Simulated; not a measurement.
Reactions of `[AlH2][NH][SiH2]Cl`.

Program: an electronic-structure code. Geometries: PBE0-D4/def2-TZVP. ΔE: electronic, gas phase. CCSD(T)/CBS adds triple-zeta CCSD(T) − MP2 to the extrapolated MP2 energy (def2 sets, frozen cores). This one scheme is used for every species. DFT in def2-TZVPP. def2 core potentials past Kr. For Br, Ge, Sn outer-core shells are correlated without core-valence functions, which leaves a few kJ/mol of doubt a bond. Scalar relativity is left out up to krypton. Each species was taken in one conformer, which may not be the lowest.

```csv
reaction,PBE0-D4 (eV),r2SCAN-D4 (eV),MP2/CBS(def2) (eV),CCSD(T)/CBS(def2) (eV)
`[AlH2][NH][SiH2]Cl` + `C=C[SiH2][GeH3]` → `[AlH2][NH][SiH2][GeH3]` + `C=C[SiH2]Cl`,0.17,0.17,0.17,0.16
`[AlH2][NH][SiH2]Cl` + `C[C@@]1(F)C[C@H]1F` → `F[SiH2][NH][AlH2]` + `C[C@@]1(Cl)C[C@H]1F`,-0.52,-0.55,-0.76,-0.67
`[AlH2][NH][SiH2]Cl` + `[CH3][Sn]([F])([F])[Br]` → `[AlH2][NH][SiH2]Br` + `[CH3][Sn]([F])([F])[Cl]`,0.18,0.18,0.19,0.18
`[AlH2][NH][SiH2]Cl` + `C[SiH](O)S` → `[AlH2][NH][SiH3]` + `O[SiH](S)CCl`,1.96,2.01,2.04,1.97
`[AlH2][NH][SiH2]Cl` + `N[SiH2]F` → `F[SiH2]N[SiH2]Cl` + `[NH2][AlH2]`,0.04,0.04,0.05,0.04
`[AlH2][NH][SiH2]Cl` + `FCNC[SiH3]` → `[SiH3]CN[SiH2]Cl` + `FC[NH][AlH2]`,0.22,0.24,0.24,0.24
`[AlH2][NH][SiH2]Cl` + `CCN` → `CCN[SiH2]Cl` + `[NH2][AlH2]`,0.01,0.01,0.00,0.02
```

Largest T1 diagnostic: 0.013, for `[CH3][Sn]([F])([F])[Cl]`.

Wall times of runs on species here (6 to 13 atoms): PBE0-D4/def2-TZVPP single point (21 runs), 1.2 to 7 s each; PBE0-D4/def2-TZVP vibrational analysis (16 runs), 43 s to 6.8 min each. They ran on 2 to 4 threads of various AMD EPYC, Arm Neoverse and Intel Xeon processors (where recorded). Some hosts were shared, and the program was a development build.
